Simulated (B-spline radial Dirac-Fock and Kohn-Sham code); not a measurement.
Subshell cross sections of Mt⁷⁺, photon energy 3500 eV

System: meitnerium as Mt⁷⁺, [Rn] 5f14 6d2 (predicted ground configuration).

The computed values come from an atomic code on a B-spline grid: the independent-particle Dirac-Slater model, thresholds from Dirac-Fock. The asymmetry parameter β is from the dipole term alone. Kinetic energies are from the vacuum level. Open shells are spread statistically over j, without multiplet splitting.

The last column is dσ/dΩ = σ/(4π) · [1 − (β/2) P₂(cos θ)] at θ = 0° from the beam of unpolarised light.

```
subshell  electrons  binding (eV)  kinetic (eV)  σ (kb)     β  dσ/dΩ (kb/sr)
      4s          2        2831.9         668.1    9.26  0.83          0.430
   4p1/2          2        2593.2         906.8    7.60  0.76          0.376
   4p3/2          4        1963.6        1536.4    43.4  1.02           1.70
   4d3/2          4        1595.1        1904.9    59.8  0.91           2.59
   4d5/2          6        1490.3        2009.7       ?     ?              ?
   4f5/2          6        1005.1        2494.9    66.2  1.06           2.48
   4f7/2          8         975.4        2524.6    81.7  1.06           3.06
      5s          2         794.9        2705.1    3.50  1.12          0.123
   5p1/2          2         689.3        2810.7    3.22  1.41         0.0761
   5p3/2          4         516.2        2983.8    12.9  1.31          0.354
   5d3/2          4         361.2        3138.8    14.2  1.19          0.461
   5d5/2          6         335.8        3164.2    19.7  1.42          0.455
   5f5/2          6         152.6        3347.4    10.3  1.15          0.348
   5f7/2          8         147.7        3352.3    12.6  1.13          0.434
      6s          2         215.5        3284.5   0.911  1.19         0.0294
   6p1/2          2         176.1        3323.9   0.783  1.49         0.0158
   6p3/2          4         138.5        3361.5    2.69  1.36         0.0684
   6d3/2        0.8         93.89        3406.1   0.443  1.23         0.0135
   6d5/2        1.2         90.69        3409.3   0.609  1.45         0.0134
```

Question: What are σ and β for 4d5/2?

Answer: σ = 85.3 kb, the largest of all subshells and 20 % of the total, and β = 1.24, which gives dσ/dΩ = 2.57 kb/sr.

Run: 11 s of CPU time on 1 thread of Neoverse-N1 (shared host), peak memory 0.44 GiB.
